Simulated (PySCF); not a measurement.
## Excitation energy of At⁺ by level of theory

At⁺ [Xe] 4f14 5d10 6s2 6p4 (3P) → At⁺ [Xe] 4f14 5d10 6s2 6p3 6d1 (5D), as a difference of total energies. Computed with PySCF 2.14 in aug-cc-pwCVTZ-PP with ECP60MDF, with a scalar-relativistic core potential. Correlated levels: valence: 5s2 5p6 5d10 frozen; valence and next inner shell: nothing frozen outside the core potential. The calculations carry no spin-orbit coupling.

```csv
method,excitation energy (eV)
UHF,9.179
LDA,9.886
PBE,9.556
PBE0,9.651
r2SCAN,9.717
wB97X-V,10.189
LC-wPBE,9.912
M06-L,9.850
M06,9.766
MP2 (valence),9.608
SCS-MP2 (valence),9.777
MP2 (valence and next inner shell),9.858
SCS-MP2 (valence and next inner shell),9.944
```

Question: How much does correlation contribute at MP2 (valence and next inner shell)?

Answer: 9.858 − (9.179) = 0.679 eV, measured against UHF.

Spin-orbit coupling is strong in these open shells (close to jj coupling). The scalar numbers leave it out and a first-order estimate fails, so it can dominate the gap to the real levels.

The promoted electron is Rydberg-like, and one or two diffuse shells describe it only roughly, which tends to raise the upper state.
